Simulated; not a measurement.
All-electron atom: the neon ion Ne+ in [He] 2s2 2p5.

Method: Dirac Kohn-Sham, LDA (Slater exchange, Perdew-Zunger correlation), spin-unpolarised, spherical densities, finite nucleus; open shells fill j = l - 1/2 first; Fermi nuclear charge, rms radius 3.0055 fm; computed with a radial shooting solver on a logarithmic mesh with Libxc functionals.

Energy parts (hartree):
part                      energy
total                 -127.54120
kinetic                127.38033
electron-nucleus      -302.50880
Hartree                 58.73056
exchange-correlation   -11.14329

Orbitals (lengths in bohr, moments of r in powers of bohr; <r^-3> diverges for s and p1/2; r(90%) holds 90 % of the orbital's charge):
| orbital | occ. | eigenvalue (hartree) | r(90%) | <1/r> | <r^-3> | <r^4> |
|---|---|---|---|---|---|---|
| 1s1/2 | 2 | -31.17540 | 0.284 | 9.585 | - | 0.003006 |
| 2s1/2 | 2 | -2.03159 | 1.39 | 1.686 | - | 1.617 |
| 2p1/2 | 2 | -1.19448 | 1.52 | 1.544 | - | 2.466 |
| 2p3/2 | 3 | -1.19011 | 1.52 | 1.540 | 12.86 | 2.488 |

The highest occupied level is 2p3/2 at -32.384 eV. Summed over all electrons, <r^2> = 6.945 bohr^2, which gives a Langevin (diamagnetic) susceptibility term of -5.5 x 10^-6 cm^3/mol.

The calculation behind this took 0.04 s (wall time) on one thread (processor not recorded).
